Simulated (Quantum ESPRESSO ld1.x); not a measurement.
Input (ld1.x (Quantum ESPRESSO 7.5)):

```
 &input
    zed=84.0,
    iswitch=1,
    rel=2,
    dft='BLYP',
    config='[He] 2s2 2p5',
    rel_dist='average',
    verbosity='high',
    lsmall=.true.,
    prefix='ld1',
    max_out_wfc=37,
    file_charge='ld1.rho',
 /
```

Command: `OMP_NUM_THREADS=1 ld1.x < ld1.in > ld1.out`

It prints, in part:

```
     Program LD1 v.7.5 starts

     --------------------------- All-electron run ----------------------------

     dirac relativistic calculation

     atomic number is 84.00
     dft =BLYP   lsd =0 sic =0 latt =0  beta=0.20 tr2=1.0E-14
     Exchange-correlation= BLYP
                           (   1   3   1   3   0   0   0)
     mesh =2131 r(mesh) = 100.40211 a.u. xmin = -8.00 dx = 0.00800
     1 Ry =  13.60569312 eV, c = 137.03599908

     n l j   nl                  e(Ry)          e(Ha)          e(eV)
     Spin orbit split results
     1 0 0.5 1S 1( 2.00)   -7419.809662372   -3709.904831186-100951.6532973
     2 0 0.5 2S 1( 2.00)   -1763.285810573    -881.642905287 -23990.7256268
     2 1 0.5 2P 1( 1.67)   -1726.769717057    -863.384858529 -23493.8988644
     2 1 1.5 2P 1( 3.33)   -1537.383665300    -768.691832650 -20917.1703624
     Averaged results
     1 0     1S 1( 2.00)   -7419.809662372   -3709.904831186-100951.6532973
     2 0     2S 1( 2.00)   -1763.285810573    -881.642905287 -23990.7256268
     2 1     2P 1( 5.00)   -1600.512349219    -800.256174609 -21776.0798630

     final scf error:  1.8E-15 reached in  19 iterations

     Etot =  -27885.596526 Ry,  -13942.798263 Ha, -379402.868888 eV

     Ekin =   34435.898880 Ry,   17217.949440 Ha,  468524.272569 eV
     Encl =  -63624.603927 Ry,  -31812.301964 Ha, -865656.836109 eV
     Eh   =    1602.441611 Ry,     801.220805 Ha,   21802.328803 eV
     Exc  =    -299.333089 Ry,    -149.666545 Ha,   -4072.634151 eV

     normalization and overlap integrals

     s(1S/1S) =  1.000000  <r> =   0.0155  <r2> =    0.0003  r(max) =   0.0094
     LC norm =  0.89635773 + SC norm =  0.10364227 =  1.00000000
     s(2S/2S) =  1.000000  <r> =   0.0634  <r2> =    0.0048  r(max) =   0.0549
     LC norm =  0.97514191 + SC norm =  0.02485809 =  1.00000000
     s(2P/2P) =  1.000000  <r> =   0.0517  <r2> =    0.0034  r(max) =   0.0405
     LC norm =  0.97520912 + SC norm =  0.02479088 =  1.00000000
     s(2P/2P) =  1.000000  <r> =   0.0605  <r2> =    0.0044  r(max) =   0.0475
     LC norm =  0.97812819 + SC norm =  0.02187181 =  1.00000000

     LC charge =  8.62877511 + SC charge =  0.37122489 =  9.00000000

     ------------------------ End of All-electron run ------------------------
```

Run on one thread of a shared host, so times are rough (Intel(R) Xeon(R) Processor @ 2.60GHz): 0.32 s of CPU time, 0.81 s wall, 19 iterations on 2131 mesh points.
